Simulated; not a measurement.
Input and output for GaMe2(OH) (C2H7GaO).

```yaml
crystal:
  periodic: [false, false, false]
  atoms:
    - {symbol: Ga, position_ang: [-0.103922, -0.321286, 0.028882]}
    - {symbol: C, position_ang: [1.847609, -0.413653, -0.083721]}
    - {symbol: H, position_ang: [2.299412, 0.515032, -0.460860]}
    - {symbol: H, position_ang: [2.143110, -1.249365, -0.736044]}
    - {symbol: H, position_ang: [2.262089, -0.616783, 0.917040]}
    - {symbol: C, position_ang: [-1.282629, 1.251297, -0.043654]}
    - {symbol: H, position_ang: [-1.053385, 1.934841, 0.790050]}
    - {symbol: H, position_ang: [-2.348164, 0.983564, 0.012263]}
    - {symbol: H, position_ang: [-1.112433, 1.810370, -0.977871]}
    - {symbol: O, position_ang: [-0.846392, -1.944458, 0.238225]}
    - {symbol: H, position_ang: [-1.805276, -1.949549, 0.315689]}
basis:
  gaussian: {orbitals: def2-TZVP}
hamiltonian: {xc: {name: r2SCAN50}, dispersion: d3bjatm}
scf: {omitted_lower_state_checks: [starts]}
```

```sh
$ dft run in.yaml --threads 4 --pin off --events-out ev --progress --plain --max-ram 3916MiB
```

It prints (some lines left out):

```
Functional definition: r2SCAN50
1380 factors; their error is unknown
mean field evaluation 1: about -56601.8514 eV, gradient 6.9e1 eV
mean field evaluation 2: about -56601.3605 eV, gradient 7.3e1 eV
mean field evaluation 4: about -56610.8042 eV, gradient 1.6e0 eV
mean field evaluation 8: about -56610.8144 eV, gradient 1.8e-2 eV
mean field evaluation 16: about -56611.2119 eV, gradient 2.8e-5 eV
mean field -56611.21188269 eV, -2080.4236642313 hartree, gradient 2.8e-5 eV, S^2 0.000000; 0 other end points of the search recorded, 0 dependent functions left out
reference -56611.21189007 eV, -2080.4236645023 hartree; 29, 29 occupied and 154, 154 virtual orbitals, 1380 factors
Total energy: -56611.27471609 eV, -2080.4259733163 hartree
Checks for a lower state left out: starts
```

Run time 1.9 s (4 threads of Intel Xeon 6975P-C on a shared host).
